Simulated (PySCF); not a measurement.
The dipole of `C#CP(C)CCC` from its density and from atomic charges.

Coordinates (GFN2-xTB, Å) and charges (e) from the PBE0/pcSseg-1 density (PySCF):

```tsv
atom	x	y	z	Mulliken	IAO	Hirshfeld	ESP-fitted
C1	-2.018	1.929	1.367	-0.3643	-0.2262	-0.1040	-0.4917
C2	-1.624	0.815	1.141	-0.0348	-0.2708	-0.1087	+0.1730
P3	-1.044	-0.849	0.980	+0.4469	+0.5563	+0.1864	-0.2114
C4	-2.310	-1.409	-0.259	-0.4552	-0.6017	-0.1619	-0.2396
C5	0.347	-0.493	-0.215	-0.4355	-0.4232	-0.1082	-0.0668
C6	1.513	0.193	0.489	-0.2725	-0.2464	-0.0701	+0.1297
C7	2.661	0.481	-0.471	-0.2566	-0.4150	-0.1161	-0.3342
H8	-2.365	2.909	1.522	+0.0498	+0.2009	+0.0930	+0.3174
H9	-2.049	-2.407	-0.609	+0.1402	+0.1536	+0.0439	+0.1158
H10	-3.283	-1.457	0.228	+0.1524	+0.1620	+0.0450	+0.1279
H11	-2.367	-0.728	-1.107	+0.1436	+0.1496	+0.0415	+0.0571
H12	0.676	-1.451	-0.632	+0.1403	+0.1388	+0.0388	+0.1125
H13	-0.021	0.129	-1.036	+0.1471	+0.1358	+0.0359	+0.0598
H14	1.868	-0.444	1.303	+0.1270	+0.1338	+0.0336	+0.0068
H15	1.162	1.128	0.932	+0.1391	+0.1384	+0.0314	+0.0111
H16	2.332	1.138	-1.274	+0.1083	+0.1368	+0.0390	+0.0757
H17	3.030	-0.442	-0.914	+0.1065	+0.1350	+0.0379	+0.0617
H18	3.483	0.963	0.051	+0.1177	+0.1424	+0.0418	+0.0953
```

Q: Form Σ q r in debye for every column and set it beside the full dipole.

A: The full density gives (0.14, 0.21, -1.27) D, 1.29 D in size; dipole vectors point from the negative to the positive end.

| scheme | μx | μy | μz | size (D) | share of the full size (%) | angle to the full dipole (°) |
| --- | --- | --- | --- | --- | --- | --- |
| Mulliken | 1.73 | -4.05 | -1.01 | 4.52 | 350 | 83 |
| IAO | 0.63 | -1.46 | 0.56 | 1.69 | 131 | 115 |
| Hirshfeld | 0.16 | -0.62 | 0.05 | 0.64 | 50 | 102 |
| ESP-fitted | 0.11 | 0.14 | -1.29 | 1.30 | 100 | 4 |

Q: Which set comes closest?

A: Length of the difference vector: ESP-fitted 0.08 D, Hirshfeld 1.56 D, IAO 2.53 D, Mulliken 4.56 D. Closest: ESP-fitted. ESP charges are fitted to the potential around the molecule, whose slowest-falling term is the dipole's. The schemes that divide the density aren't constrained to reproduce the dipole.

Q: What is left for the Hirshfeld atoms' own dipoles?

A: The Hirshfeld atoms' densities add up to the full density, so μ = Σ q r + Σ (atomic dipoles). The atomic dipoles sum to (0.14, 0.21, -1.27) − (0.16, -0.62, 0.05) = (-0.02, 0.83, -1.32) D, 1.56 D in size.

Q: With the origin at the mean of the coordinates, (0.000, 0.000, 0.083) Å, which are the largest single terms, by size, of the Mulliken dipole along the direction of the full one?

A: P3 -2.43, C1 +2.05, C7 -1.13, H16 +0.92, H13 +0.79 D; all 18 atoms together +0.52 D. The single terms depend on the origin, their sum doesn't.

Q: Give the size of the full dipole in other units.

A: 1.29 D = 0.509 au = 0.269 e·Å = 4.32 × 10⁻³⁰ C·m.

The structure is a single GFN2-xTB conformer in the gas phase; no vibrational or solvent corrections.

The run behind these numbers computed NMR shieldings as well. Rough CPU time on one thread of a shared machine: about 90 s (with the writing of density and orbital grids).

Conformer computed: `[CH:1]#[C:2][P:3]([CH3:4])[CH2:5][CH2:6][CH3:7]`: C2–P3–C5–C6 74°, P3–C5–C6–C7 180°.

Timing: the PBE0/pcSseg-1 NMR shielding run behind this (18 atoms in its input) took 92 s of wall time on one thread (processor not recorded).
